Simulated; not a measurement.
All-electron atom: Ta10+ in [Kr] 4d10 4f13 5s2 5p2 (the NIST ground configuration). All-electron calculation, scalar-relativistic Kohn-Sham, PBE, spin-polarised, spherical densities, finite nucleus; open shells are filled with parallel spins first (spin-orbit coupling, left out, can overturn this in heavy ions); Fermi nuclear charge, rms radius 5.3507 fm. Program: a radial shooting solver on a logarithmic mesh with Libxc functionals.

Local quantities along the radius. ELF = 1/(1 + alpha^2) is the electron localisation function; alpha = (tau - tau_W)/tau_unif compares the Pauli kinetic energy density with that of the uniform gas (summed over spins). tau is taken from the large components.

r (bohr)	ELF	alpha
0.0007903	0.999	0.02265
0.001046	0.999	0.02348
0.001373	0.999	0.02493
0.001816	0.999	0.02736
0.002403	0.999	0.03123
0.003154	0.999	0.03722
0.004173	0.998	0.04738
0.005477	0.996	0.06444
0.007247	0.991	0.09709
0.009513	0.975	0.1612
0.01259	0.914	0.3063
0.01665	0.714	0.6324
0.02186	0.423	1.169
0.02892	0.336	1.405
0.03796	0.515	0.9705
0.05023	0.721	0.6221
0.06593	0.701	0.6528
0.08724	0.431	1.148
0.1154	0.384	1.266
0.1515	0.660	0.7174
0.2005	0.682	0.6832
0.2631	0.308	1.498
0.3482	0.437	1.135
0.457	0.709	0.6406
0.6046	0.603	0.8120
0.8	0.358	1.339
1.05	0.361	1.329
1.389	0.377	1.286
1.824	0.138	2.501
2.413	0.007	12.12
3.167	0.000	152.8

On this mesh the ELF has minima near r = 0.029, 0.100, 0.30, 0.92 bohr, which separate the shells, and maxima near 0.058 (0.74), 0.17 (0.72), 0.46 (0.71), 1.2 (0.40).

The calculation behind this needed 0.26 s on one thread of Arm Neoverse V2. The host was shared, so the time is rough.
